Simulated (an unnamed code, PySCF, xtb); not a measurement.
Dimer: HF (SMILES F) (first 2 atoms) with C3H6O (SMILES CC(C)=O); geometry from B3LYP-D3(BJ)/def2-TZVP, rigid monomers moved along the line of their centres of mass till H2···O6 is 1.48 Å.
(charge 0, multiplicity 1):
```xyz
12

F      0.5477    -0.2664     0.3699
H     -0.0277    -0.2993     1.1296
C      1.3535     0.0317     3.3938
C     -0.1308    -0.2111     3.4210
C     -0.7949    -0.2824     4.7683
O     -0.7850    -0.3439     2.4012
H      1.5447     1.0614     3.7100
H      1.8600    -0.6178     4.1104
H      1.7554    -0.1147     2.3944
H     -1.8763    -0.2996     4.6586
H     -0.4674    -1.1922     5.2793
H     -0.4886     0.5589     5.3934
```

Monomers are frozen at their geometry in the pair; levels with a basis set take the counterpoise correction. Rows marked so take none.

Cores are frozen in the correlated methods. Rows in 6-311+G**, 6-31G*, STO-3G carry no dispersion term and start afresh at each structure (6-31G* with six Cartesian d functions). MP2/6-31G* freezes PySCF's default core.

The values were computed with the unnamed code (Gaussian basis) for Hartree–Fock, density functionals and correlated methods; PySCF for 6-311+G** rows, 6-31G* rows, STO-3G rows, the dispersion terms; xtb for the GFN methods. Each number belongs to the level named beside it.

```
level                              interaction energy (meV)
---------------------------------  ------------------------
GFN1-xTB                                             -448.7
HF/STO-3G (no counterpoise)                          -113.0
HF/6-31G* (no counterpoise)                          -395.1
B3LYP/6-311+G** (no counterpoise)                    -452.6
PBE0/def2-TZVPPD                                     -484.5
PBE0-D3(BJ)/def2-TZVPPD                              -516.7
wB97M-V/def2-TZVPPD                                  -467.6
MP2/6-31G*                                                ?
CCSD(T)/aug-cc-pVDZ                                       ?
```

Some entries are withheld; supply them.


- MP2/6-31G*, interaction energy (meV): -208.1
- CCSD(T)/aug-cc-pVDZ, interaction energy (meV): -353.2

The unnamed code is an electronic-structure program.
